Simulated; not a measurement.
At6+, configuration [Xe] 4f14 5d10 6s1.

All-electron calculation, scalar-relativistic Kohn-Sham, BLYP, spin-polarised, spherical densities, finite nucleus; open shells are filled with parallel spins first (spin-orbit coupling, left out, can overturn this in heavy ions); Fermi nuclear charge, rms radius 5.5391 fm. Program: a radial shooting solver on a logarithmic mesh with Libxc functionals.

Energy parts (hartree):
| part | energy |
|---|---|
| total | -22853.1270 |
| kinetic | 26091.1682 |
| electron-nucleus | -57041.3199 |
| Hartree | 8506.9912 |
| exchange-correlation | -409.9665 |

Orbitals (lengths in bohr, moments of r in powers of bohr):
orbital  occ.  eigenvalue (hartree)   <1/r>
1s up       1             -3525.628   107.2
1s down     1             -3525.626   107.2
2s up       1             -641.3624   25.21
2s down     1             -641.3615   25.21
2p up       3             -546.1293   21.86
2p down     3             -546.1284   21.86
3s up       1             -158.4432   9.337
3s down     1             -158.4421   9.337
3p up       3             -131.4109   8.373
3p down     3             -131.4098   8.373
3d up       5             -105.0315   7.834
3d down     5             -105.0305   7.834
4s up       1             -39.28195   4.040
4s down     1             -39.28019   4.040
4p up       3             -30.42400   3.613
4p down     3             -30.42205   3.613
4d up       5             -20.54241   3.256
4d down     5             -20.54019   3.256
4f up       7              -9.73118   2.884
4f down     7              -9.72879   2.884
5s up       1              -9.40921   1.745
5s down     1              -9.40478   1.746
5p up       3              -6.84344   1.505
5p down     3              -6.83711   1.506
5d up       5              -3.97426   1.194
5d down     5              -3.95955   1.198
6s up       1              -3.01579  0.7483
6s down     0              -2.97723  0.7475

The highest occupied level is 6s up at -82.064 eV. For comparison, the ionisation energy in NIST's Atomic Spectra Database is 85 eV (theoretical). In exact Kohn-Sham theory the highest level is minus the ionisation energy, but local and semilocal functionals leave it too shallow, through self-interaction and a potential that decays too fast; potentials with the right tail come closer. The density falls to 0.001 e/bohr^3 at r = 2.91 bohr. Spin moment in Bohr magnetons: 1.

Time and hardware: the run behind this needed 0.29 s of wall time on one thread (processor not recorded).
